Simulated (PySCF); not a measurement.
F2Mn (SMILES [F][Mn][F]), sextet, at a GFN2-xTB geometry (such geometries of metal compounds can be far from the true shape).

Input for PySCF:
```python
from pyscf import gto, scf, dft

mol = gto.Mole()
mol.atom = '''
    Mn    0.009789    0.000267   -0.001718
    F    -0.241809    1.281989   -1.098969
    F     0.214616   -1.282730    1.103741
'''
mol.basis = '6-31g'
mol.charge = 0
mol.spin = 5
mol.verbose = 4
mol.build()

mf = dft.UKS(mol)
mf.xc = 'tpss'
mf.kernel()
mf.analyze()
```

Task: What does this run give for the dipole moment, nuclear repulsion energy, HOMO energy, number of basis functions, <S^2>?

Result: 
```json
{
  "dipole_moment": "0.10 D",
  "nuclear_repulsion_energy": "152.1569 Eh",
  "HOMO energy": "-5.75 eV",
  "number_of_basis_functions": "45",
  "<S^2>": "8.759"
}
```

These values belong to the state on which the SCF converged, which isn't shown to be the lowest.
